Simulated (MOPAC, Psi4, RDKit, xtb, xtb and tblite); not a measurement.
Two geometries of SMILES COC(=O)[SiH2][SiH2]C(C)(C)C (C6H16O2Si2), relaxed at GFN2-xTB with one dihedral held; other torsions can differ between them too.

Structure A

```
26

C      0.9090    -3.9662     0.2960
O      1.3845    -2.7323     0.8272
C      0.4747    -1.7991     1.1101
O     -0.7121    -1.9513     0.9322
Si     1.2667    -0.2189     1.8355
Si    -0.3885     1.3941     1.6873
C      0.2949     3.1012     2.2645
C     -0.8069     4.1564     2.1906
C      0.7926     3.0065     3.7064
C      1.4544     3.5352     1.3685
H      0.2063    -4.4276     0.9925
H      0.3995    -3.7932    -0.6540
H      1.7821    -4.5977     0.1549
H      1.6882    -0.6061     3.1906
H      2.5200    -0.0404     1.0904
H     -0.8937     1.5806     0.3159
H     -1.5602     1.1008     2.5283
H     -0.4322     5.1278     2.5138
H     -1.1769     4.2580     1.1730
H     -1.6439     3.8868     2.8305
H      1.1662     3.9726     4.0466
H      1.6015     2.2824     3.7926
H     -0.0114     2.7036     4.3740
H      2.2727     2.8183     1.4152
H      1.8380     4.5061     1.6826
H      1.1316     3.6209     0.3330
```

Structure B

```
26

C     -3.8197     0.2714    -0.9313
O     -2.9604    -0.3151     0.0403
C     -2.2222     0.5173     0.7825
O     -2.2573     1.7191     0.6588
Si    -1.0986    -0.4511     1.9889
Si     1.0988    -0.4290     1.2502
C      1.6810     1.3030     0.6372
C      3.2016     1.3129     0.4737
C      1.2780     2.3739     1.6515
C      1.0360     1.6347    -0.7090
H     -3.2301     0.7966    -1.6858
H     -4.4940     0.9849    -0.4536
H     -4.3787    -0.5443    -1.3820
H     -1.7073    -1.7806     2.0753
H     -1.2968     0.2112     3.2841
H      1.3532    -1.3896     0.1612
H      1.9914    -0.8343     2.3498
H      3.5402     2.2853     0.1159
H      3.5200     0.5586    -0.2432
H      3.6948     1.1101     1.4219
H      1.6496     3.3503     1.3401
H      0.1944     2.4393     1.7340
H      1.6890     2.1552     2.6358
H     -0.0450     1.7081    -0.6146
H      1.4013     2.5934    -1.0775
H      1.2702     0.8762    -1.4544
```

**Question.** Which is lower in energy at the level PBE0-D3(BJ)/def2-SVP // GFN2-xTB in Psi4 1.11, and by how much?

**Answer.** B is lower, by 2.52 kcal/mol (dihedral O2–C3–Si5–Si6: 165° in A, 105° in B).

E(B) − E(A) in kcal/mol at the other levels, on the same two geometries: GFN2-xTB (xtb and tblite) -0.61; MMFF94 // GFN2-xTB (RDKit) -0.07; PBE0/def2-SVP // GFN2-xTB (Psi4) -1.88; PBE/def2-SVP // GFN2-xTB (Psi4) -2.19; PBE-D3(BJ)/def2-SVP // GFN2-xTB (Psi4) -2.84; UFF // GFN2-xTB (RDKit) -0.04; PM6, restricted, heats of formation // GFN2-xTB (MOPAC) -1.57; PM3, restricted, heats of formation // GFN2-xTB (MOPAC) -1.47; GFN1-xTB // GFN2-xTB (xtb) -1.40.
